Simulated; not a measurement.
Isolated molecules relaxed with PBE0-D4/def2-TZVP; ΔE leaves out vibrations. CBS: MP2 limit from def2 TZ/QZ plus the TZ coupled-cluster correction, frozen cores. DFT in def2-TZVPP. B3LYP here is the variant with VWN-RPA as its local correlation; programs differ in this. One conformer a species, not always the lowest. Close contacts that the SMILES don't draw, and that count in the energies: Cl···B 2.13 Å in `BC(C)Cl`; Cl···B 2.30 Å in `CBC(C)Cl`.

Reaction (redistribution): `CBB(C)F` + `BC(C)Cl` → `CBC(C)Cl` + `BB(C)F`

```
             level  ΔE (kcal/mol)
            PBE-D4            2.1
               PBE            2.6
              PBE0            1.9
             B3LYP            1.2
    MP2/def2-TZVPP            0.4
SCS-MP2/def2-TZVPP            0.0
    MP2/def2-QZVPP            0.5
     MP2/CBS(def2)            0.5
```

(1) What does CCSD(T)/CBS give? (An estimate is asked.)

Largest T1 diagnostic among the species: 0.012.

## Answers

(1) Computed: +0.4 kcal/mol. The listed levels differ from it by 1.7, 2.2, 1.5, 0.8, 0.0, -0.4, 0.1, 0.1 kcal/mol.

From PBE to PBE0 (25 % exact exchange), in def2-TZVPP and without D4, ΔE moves by −0.7 kcal/mol. In def2-TZVPP, CCSD(T) changes the Hartree–Fock value by +1.7 kcal/mol (the triples alone add +0.4 kcal/mol) and MP2 changes it by +1.8 kcal/mol.

CCSD(T)/CBS has its own doubt, a few kJ/mol and more with outer-core shells, so smaller differences from it don't rank the levels.

Wall-clock times of runs on species here (9 to 13 atoms): PBE-D4/def2-TZVPP single point (4 runs), 1.9 to 5.5 s each on 2 to 4 threads; PBE0-D4/def2-TZVP vibrational analysis (2 runs), 75 s to 4.3 min each on 2 threads. They ran on various AMD EPYC and Arm Neoverse processors. The hosts were shared with other jobs. The program was a development build.
